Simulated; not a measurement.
Two members of one family (Series CuX(CNMe)), computed with an electronic-structure code in the gas phase. The two geometries come from different levels. Binding counts from free atoms in the multiplicity of their measured ground term, without zero-point energy. Names give formal oxidation states. A dash marks a value that wasn't run or was left out as unsound. The structures are stationary points that may keep the symmetry of their start.

First: Cu(CNMe)(OH) (singlet, charge 0, PBE0-D4/def2-SVP geometry).

Cartesian coordinates in Å:
```
Cu -1.768 0.581 1.105
C -0.330 0.022 0.169
N 0.609 -0.326 -0.434
C 1.736 -0.747 -1.157
H 1.555 -1.744 -1.588
H 2.613 -0.798 -0.496
H 1.946 -0.040 -1.974
O -3.211 1.078 2.014
H -3.151 1.973 2.361
```

```json
{"level": "PBE-D4/def2-TZVP", "HOMO (eV)": "-4.80", "LUMO (eV)": "-1.77", "gap (eV)": "3.03", "vertical IE (eV)": "8.26", "vertical triplet (eV)": "4.02", "binding per atom (eV)": "4.12"}
{"level": "r2SCAN-D4/def2-TZVP", "HOMO (eV)": "-5.00", "LUMO (eV)": "-1.59", "gap (eV)": "3.41", "vertical IE (eV)": "8.19", "vertical triplet (eV)": "3.94", "binding per atom (eV)": "3.99"}
{"level": "B3LYP-D4/6-31G", "HOMO (eV)": "-5.47", "LUMO (eV)": "-0.86", "gap (eV)": "4.61", "vertical IE (eV)": "–", "vertical triplet (eV)": "–", "binding per atom (eV)": "3.98"}
{"level": "PBE0-D4/def2-TZVP", "HOMO (eV)": "-6.10", "LUMO (eV)": "-0.87", "gap (eV)": "5.23", "vertical IE (eV)": "8.19", "vertical triplet (eV)": "3.83", "binding per atom (eV)": "3.94"}
{"level": "BHLYP-D4/def2-TZVP", "HOMO (eV)": "-7.45", "LUMO (eV)": "0.13", "gap (eV)": "7.58", "vertical IE (eV)": "–", "vertical triplet (eV)": "–", "binding per atom (eV)": "3.72"}
```

Metal–donor distances: 1 × C 1.80 Å, 1 × O 1.78 Å.

Second: Cu(CNMe)(NH2) (singlet, charge 0, r2SCAN-D4/def2-SVP geometry).

```
atom   x (Å)   y (Å)   z (Å)
 Cu1   0.724  -1.357  -0.698
  C2  -0.001   0.056   0.103
  N3  -0.499   1.000   0.606
  C4  -1.079   2.122   1.220
  H5  -1.051   2.989   0.542
  H6  -0.536   2.379   2.144
  H7  -2.129   1.913   1.478
  N8   1.475  -2.793  -1.477
  H9   0.922  -3.618  -1.707
 H10   2.173  -2.690  -2.212
```

**Question.** Estimate the same table for the second.

**Answer.** 
| level | HOMO (eV) | LUMO (eV) | gap (eV) | vertical IE (eV) | vertical triplet (eV) | binding per atom (eV) |
| --- | --- | --- | --- | --- | --- | --- |
| PBE-D4/def2-TZVP | -3.96 | -1.66 | 2.30 | 7.17 | 3.37 | 3.97 |
| r2SCAN-D4/def2-TZVP | -4.13 | -1.49 | 2.64 | 7.04 | 3.29 | 3.83 |
| B3LYP-D4/6-31G | -4.58 | -0.77 | 3.81 | – | – | 3.86 |
| PBE0-D4/def2-TZVP | -4.98 | -0.78 | 4.20 | 7.00 | 3.33 | 3.80 |
| BHLYP-D4/def2-TZVP | -6.00 | 0.21 | 6.21 | – | – | 3.60 |

Metal–donor distances: 1 × C 1.78 Å, 1 × N 1.80 Å.

Wall-clock times: B3LYP-D4/6-31G single point (2 runs, 9 to 10 atoms), 1.1 to 1.4 s each; PBE-D4/def2-TZVP single point (6 runs, 9 to 10 atoms), 1.9 to 12 s each; BHLYP-D4/def2-TZVP single point (2 runs, 9 to 10 atoms), 3 to 6 s each; r2SCAN-D4/def2-TZVP single point (6 runs, 9 to 10 atoms), 3.8 to 79 s each; PBE0-D4/def2-TZVP single point (6 runs, 9 to 10 atoms), 3.7 to 19 s each; PBE0-D4/def2-SVP relaxation (9 atoms), 15 s; r2SCAN-D4/def2-SVP relaxation (10 atoms), 20 s. They ran on 4 threads of AMD EPYC 7R43 or Arm Neoverse V1. Launch command: `dft run in.yaml --threads 4 --pin off --events-out ev --progress --plain --max-ram 3916MiB`. Each time covers all that its run computed. The hosts were shared with other jobs. The program was a development build.
